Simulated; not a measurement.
[Nb(NH3)(CO)5]- (C₅H₃NNbO₅⁻), 15 atoms. Hardware: 4 threads of Arm Neoverse V1 on a shared host.

In the def2 sets Nb takes a core potential; there is no spin–orbit coupling. Correlated methods freeze 11 core orbitals; core or outer-core shells of Nb are correlated, in sets that lack core-valence functions.

**Question.** How many basis functions does each of these runs have, and roughly what does it cost? MP2/def2-SVPD, charge -1 singlet, energy, from earlier orbitals; PBE-D4/def2-SVP, charge -1 triplet, energy, from earlier orbitals; r2SCAN-D4/def2-SVP, charge -1 triplet, relaxation, 11 steps; r2SCAN-D4/def2-SVP, charge -1 triplet, energy, from earlier orbitals; r2SCAN-D4/def2-SVP, charge 0 doublet at the geometry of the charge -1 singlet, energy, from earlier orbitals; PBE0-D4/def2-SVPD, charge -1 singlet, energy, from earlier orbitals; PBE0-D4/def2-TZVPD, charge -1 singlet, energy, from earlier orbitals; PBE0-D4/def2-SVP, charge -1 triplet, energy, from earlier orbitals; BLYP-D4/def2-TZVPD, charge -1 singlet, energy, from earlier orbitals; RPA@PBE/def2-SVPD, charge -1 singlet, energy, from earlier orbitals; BLYP-D4/def2-SVP, charge -1 triplet, energy, from earlier orbitals; PBE-D4/def2-TZVPD, charge -1 singlet, energy, from earlier orbitals.

**Answer.** Other jobs shared the machine, so times can vary by a factor of up to 3. A dash marks memory too small to be measured apart from the calling script's.

```csv
run,functions,fitting or Cholesky vectors,wall time,peak host memory (GiB)
"BLYP-D4/def2-SVP, charge -1 triplet, energy, from earlier orbitals",200,2128,8 s,–
"PBE-D4/def2-SVP, charge -1 triplet, energy, from earlier orbitals",200,2128,8.5 s,–
"PBE0-D4/def2-SVP, charge -1 triplet, energy, from earlier orbitals",200,1987,11 s,0.9
"PBE0-D4/def2-SVPD, charge -1 singlet, energy, from earlier orbitals",293,2459,12 s,1.5
"PBE-D4/def2-TZVPD, charge -1 singlet, energy, from earlier orbitals",489,2440,13 s,1.3
"BLYP-D4/def2-TZVPD, charge -1 singlet, energy, from earlier orbitals",489,2440,15 s,1.3
"MP2/def2-SVPD, charge -1 singlet, energy, from earlier orbitals",293,2883,18 s,1.5
"r2SCAN-D4/def2-SVP, charge -1 triplet, energy, from earlier orbitals",200,2128,18 s,–
"PBE0-D4/def2-TZVPD, charge -1 singlet, energy, from earlier orbitals",489,2493,26 s,2.5
"RPA@PBE/def2-SVPD, charge -1 singlet, energy, from earlier orbitals",293,2883,26 s,1.6
"r2SCAN-D4/def2-SVP, charge 0 doublet at the geometry of the charge -1 singlet, energy, from earlier orbitals",200,2128,40 s,0.89
"r2SCAN-D4/def2-SVP, charge -1 triplet, relaxation, 11 steps",200,2128,1.9 min,–
```
